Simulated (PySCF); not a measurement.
Screening by computed properties: pick the candidate that meets the target.

Species are written as SMILES; each is one conformer at its optimised geometry, gas phase (atoms past krypton carry core potentials, spin–orbit coupling is left out). Electronic properties by PySCF.

The conformers computed, where there is a choice (atom-mapped SMILES and torsion angles):
- `[NH2:1][B:2]([NH2:3])[B:4]([Cl:5])[Cl:6]`: N1–B2–B4–Cl5 179°, H–N1–B2–N3 0°, H–N1–B2–N3 180°, H–N3–B2–N1 180°, H–N3–B2–N1 0°
- `[CH3:1][CH2:2][CH:3]([F:4])[CH2:5][CH3:6]`: C1–C2–C3–F4 -59°, C2–C3–C5–C6 179°
- `[AsH3+:1][BH2-:2][c:3]1[cH:4][cH:5][cH:6][cH:7][cH:8]1`: As1–B2–C3–C4 -2°

(1) Wanted: HOMO energy between -8.9 eV and -8.6 eV (CAM-B3LYP/def2-SVPD) and dipole moment below 3 D (CAM-B3LYP/def2-SVPD), at PBE0-D3(BJ)/def2-SVP geometries. Which candidate meets both?
A. `[N+](C)(C)(C)[GaH3-]`
B. `NB(N)B(Cl)Cl`
C. `CCC(F)CC`
D. `C=[CH][Hg][CH]=C`
E. `[AsH3+][BH2-]c1ccccc1`
F. `[O+]#[C-]->[Ag][Cl]`

(2) Wanted: lowest singlet excitation between 4.8 eV and 5.1 eV (TDDFT CAM-B3LYP/def2-SVPD) and static isotropic polarisability below 85 au (CAM-B3LYP/def2-SVPD), at PBE0-D3(BJ)/def2-SVP geometries. Which candidate meets both?
A. `ClB(Cl)B(N)N`
B. `[CH2]=[Nb]([NH2])([NH2])[NH2]`
C. `C(F)(CC)CC`
D. `[O+]#[C-]->[Ag][Cl]`
E. `C=[CH][Hg][CH]=C`
F. `C[N+]([GaH3-])(C)C`

(3) Wanted: HOMO–LUMO gap between 9.56 eV and 11 eV (CAM-B3LYP/def2-SVPD) and lowest triplet excitation (Tamm–Dancoff) above 4.4 eV (TDA CAM-B3LYP/def2-SVPD), at PBE0-D3(BJ)/def2-SVP geometries. Which candidate meets both?
A. `FC(CC)CC`
B. `C=[CH][Hg][CH]=C`
C. `[AsH3+][BH2-]C1=CC=CC=C1`
D. `[CH2]=[Nb]([NH2])([NH2])[NH2]`
E. `C[N+](C)(C)[GaH3-]`
F. `[O+]#[C-]->[Ag][Cl]`
G. `[As](OC)(OC)OC`

## Answers

(1) B. Computed values:
```
              species  HOMO energy  dipole moment
             CCC(F)CC    -10.47 eV         1.84 D
  [O+]#[C-]->[Ag][Cl]     -9.01 eV         6.19 D
 [N+](C)(C)(C)[GaH3-]     -8.83 eV         4.68 D
         NB(N)B(Cl)Cl     -8.70 eV         2.65 D
     C=[CH][Hg][CH]=C     -8.55 eV         0.09 D
[AsH3+][BH2-]c1ccccc1     -7.72 eV         3.96 D
```

(2) A. Computed values:
```csv
species,lowest singlet excitation,static isotropic polarisability
[CH2]=[Nb]([NH2])([NH2])[NH2],3.74 eV,86.4 au
[O+]#[C-]->[Ag][Cl],4.67 eV,56.4 au
ClB(Cl)B(N)N,4.96 eV,72.6 au
C=[CH][Hg][CH]=C,5.33 eV,83.5 au
C[N+]([GaH3-])(C)C,6.84 eV,80.8 au
C(F)(CC)CC,8.91 eV,64.1 au
```

(3) E. Computed values:
```csv
species,HOMO–LUMO gap,lowest triplet excitation (Tamm–Dancoff)
[O+]#[C-]->[Ag][Cl],7.32 eV,4.54 eV
[CH2]=[Nb]([NH2])([NH2])[NH2],7.74 eV,2.86 eV
[AsH3+][BH2-]C1=CC=CC=C1,8.19 eV,4.02 eV
C=[CH][Hg][CH]=C,8.73 eV,4.16 eV
[As](OC)(OC)OC,9.50 eV,5.11 eV
C[N+](C)(C)[GaH3-],9.62 eV,6.36 eV
FC(CC)CC,11.87 eV,8.65 eV
```

Run times: 8 timed runs behind this (TDDFT CAM-B3LYP/def2-SVPD; inputs of 4 to 18 atoms) took 8.2 s to 4.4 min of wall time each (median 2.3 min), on one thread of various AMD EPYC and Intel Xeon processors (where recorded). Some hosts were shared, so the times are rough.
